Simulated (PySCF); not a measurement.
silver atom (Ag), doublet (core potentials on Ag); B3LYP/def2-TZVP, IEF-PCM(dimethylsulfoxide) (PySCF).

PySCF was given this input:
```python
from pyscf import gto, scf, dft, solvent

mol = gto.Mole()
mol.atom = '''
    Ag    0.000000    0.000000    0.000000
'''
mol.basis = 'def2-tzvp'
mol.ecp = {'Ag': 'def2-tzvp'}
mol.charge = 0
mol.spin = 1
mol.verbose = 4
mol.build()

mf = dft.UKS(mol)
mf.xc = 'b3lyp'
mf = mf.PCM()
mf.with_solvent.method = 'IEF-PCM'
mf.with_solvent.eps = 46.826
mf.kernel()
```

The log (banner, timings and long lists left out):

```
PySCF version 2.14.0

[INPUT] verbose = 4
[INPUT] num. atoms = 1
[INPUT] num. electrons = 19
[INPUT] charge = 0
[INPUT] spin (= nelec alpha-beta = 2S) = 1
[INPUT] symmetry False subgroup None
[INPUT] Mole.unit = angstrom
[INPUT] Symbol           X                Y                Z      unit          X                Y                Z       unit  Magmom
[INPUT]  1 Ag     0.000000000000   0.000000000000   0.000000000000 AA    0.000000000000   0.000000000000   0.000000000000 Bohr   0.0

nuclear repulsion = 0
number of shells = 14
number of NR pGTOs = 65
number of NR cGTOs = 40
basis = def2-tzvp
ecp = {'Ag': 'def2-tzvp'}

******** <class 'pyscf.solvent._attach_solvent.PCMUKS'> ********
method = PCMUKS
initial guess = minao
damping factor = 0
level_shift factor = 0
DIIS = <class 'pyscf.scf.diis.CDIIS'>
diis_start_cycle = 1
diis_space = 8
diis_damp = 0
SCF conv_tol = 1e-09
SCF conv_tol_grad = None
SCF max_cycles = 50
direct_scf = True
direct_scf_tol = 1e-13
number electrons alpha = 10  beta = 9
XC library pyscf.dft.libxc version 7.1.2
    S. Lehtola, C. Steigemann, M. J. T. Oliveira, and M. A. L. Marques,  SoftwareX 7, 1–5 (2018)
XC functionals = b3lyp
    P. J. Stephens, F. J. Devlin, C. F. Chabalowski, and M. J. Frisch,  J. Phys. Chem. 98, 11623 (1994)
radial grids:
    Treutler-Ahlrichs [JCP 102, 346 (1995); DOI:10.1063/1.469408] (M4) radial grids

becke partition: Becke, JCP 88, 2547 (1988); DOI:10.1063/1.454033
pruning grids: <function nwchem_prune>
grids dens level: 3
symmetrized grids: False
atomic radii adjust function: <function treutler_atomic_radii_adjust>
small_rho_cutoff = 0
******** <class 'pyscf.solvent.pcm.PCM'> (In testing) ********

WARN: PCM is an experimental feature. It is still in testing.
Features and APIs may be changed in the future.

lebedev_order = 29 (302 grids per sphere)
eps = 46.826
frozen = False
Set gradient conv threshold to 3.16228e-05
tot grids = 22440
PCM E_diel = -0.27593199279306
Solvent Energy = -0.27593199279306
init E= -136.524891524875

PCM E_diel = -1.04391046949921e-05
Solvent Energy = -1.04391046949921e-05
cycle= 1 E= -145.68418510732  delta_E= -9.16  |g|= 2.17  |ddm|= 3.71

PCM E_diel = -0.470479211938139
Solvent Energy = -0.470479211938139
cycle= 2 E= -130.137076185899  delta_E= 15.5  |g|= 4.49  |ddm|= 8.78
PCM E_diel = -1.39224822469915e-05
Solvent Energy = -1.39224822469915e-05
cycle= 3 E= -146.696852257225  delta_E= -16.6  |g|= 0.957  |ddm|= 8.41
PCM E_diel = -0.000301381824072963
Solvent Energy = -0.000301381824072963
cycle= 4 E= -147.020433056653  delta_E= -0.324  |g|= 0.17  |ddm|= 1.58
PCM E_diel = -0.000304895930268007
Solvent Energy = -0.000304895930268007
cycle= 5 E= -147.02921017636  delta_E= -0.00878  |g|= 0.0175  |ddm|= 0.0923
PCM E_diel = -0.00031535883770242
Solvent Energy = -0.00031535883770242
cycle= 6 E= -147.029323407605  delta_E= -0.000113  |g|= 0.00106  |ddm|= 0.0261
PCM E_diel = -0.000316873248591913
Solvent Energy = -0.000316873248591913
cycle= 7 E= -147.029323792452  delta_E= -3.85e-07  |g|= 4.37e-05  |ddm|= 0.00271
PCM E_diel = -0.000316955004038292
Solvent Energy = -0.000316955004038292
cycle= 8 E= -147.029323794808  delta_E= -2.36e-09  |g|= 1.43e-05  |ddm|= 0.000176
PCM E_diel = -0.000316941761016045
Solvent Energy = -0.000316941761016045
cycle= 9 E= -147.029323794953  delta_E= -1.46e-10  |g|= 1.5e-06  |ddm|= 3.43e-05
PCM E_diel = -0.000316940291360724
Solvent Energy = -0.000316940291360724
Extra cycle  E= -147.029323794961  delta_E= -7.36e-12  |g|= 6.62e-07  |ddm|= 6.85e-06
converged SCF energy = -147.029323794961  <S^2> = 0.75061566  2S+1 = 2.0006156
```
